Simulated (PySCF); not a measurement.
C2H8ClInO, neutral, multiplicity 1. Atoms are numbered in the order given.

```xyz
13

In    -0.5823    -0.7567     0.0000
H     -1.2171    -0.9633    -1.5983
H     -1.2171    -0.9633     1.5983
Cl     1.8474    -0.7855     0.0000
C      0.1377     2.1426     1.1915
O     -0.4719     1.6297     0.0000
C      0.1377     2.1426    -1.1915
H      0.0707     3.2517     1.2004
H     -0.4273     1.7318     2.0488
H      1.1993     1.8202     1.2587
H      1.1993     1.8202    -1.2587
H      0.0707     3.2517    -1.2004
H     -0.4273     1.7318    -2.0488
```
Charge 0, spin multiplicity 1.

Coordinates come from a PBE-D3(BJ)/def2-SVP optimisation. The def2 effective core potentials stand for the cores of In; spin–orbit coupling is left out.

All values below come from PySCF with ωB97X/def2-TZVP.

ESP charges are fitted to the potential on shells at 1.4 to 2.0 van der Waals radii. Atomic charges (e):

```json
[
 {"atom": "In1", "Mulliken": "0.57", "Löwdin": "0.00", "ESP fit": "0.61"},
 {"atom": "H2", "Mulliken": "[?]", "Löwdin": "-0.09", "ESP fit": "-0.18"},
 {"atom": "H3", "Mulliken": "[?]", "Löwdin": "-0.09", "ESP fit": "-0.18"},
 {"atom": "Cl4", "Mulliken": "-0.48", "Löwdin": "-0.06", "ESP fit": "-0.42"},
 {"atom": "C5", "Mulliken": "-0.22", "Löwdin": "-0.32", "ESP fit": "-0.46"},
 {"atom": "O6", "Mulliken": "[?]", "Löwdin": "0.16", "ESP fit": "-0.07"},
 {"atom": "C7", "Mulliken": "-0.22", "Löwdin": "-0.32", "ESP fit": "-0.46"},
 {"atom": "H8", "Mulliken": "[?]", "Löwdin": "0.11", "ESP fit": "0.20"},
 {"atom": "H9", "Mulliken": "[?]", "Löwdin": "0.13", "ESP fit": "0.19"},
 {"atom": "H10", "Mulliken": "[?]", "Löwdin": "0.12", "ESP fit": "0.19"},
 {"atom": "H11", "Mulliken": "[?]", "Löwdin": "0.12", "ESP fit": "0.19"},
 {"atom": "H12", "Mulliken": "[?]", "Löwdin": "0.11", "ESP fit": "0.20"},
 {"atom": "H13", "Mulliken": "[?]", "Löwdin": "0.13", "ESP fit": "0.19"}
]
```

Problem. Fill in the missing entries. (The exact figures need the calculation; the answer reports its results.)

Solution. 
- H2, Mulliken: -0.10
- H3, Mulliken: -0.10
- O6, Mulliken: -0.33
- H8, Mulliken: 0.13
- H9, Mulliken: 0.15
- H10, Mulliken: 0.16
- H11, Mulliken: 0.16
- H12, Mulliken: 0.13
- H13, Mulliken: 0.15
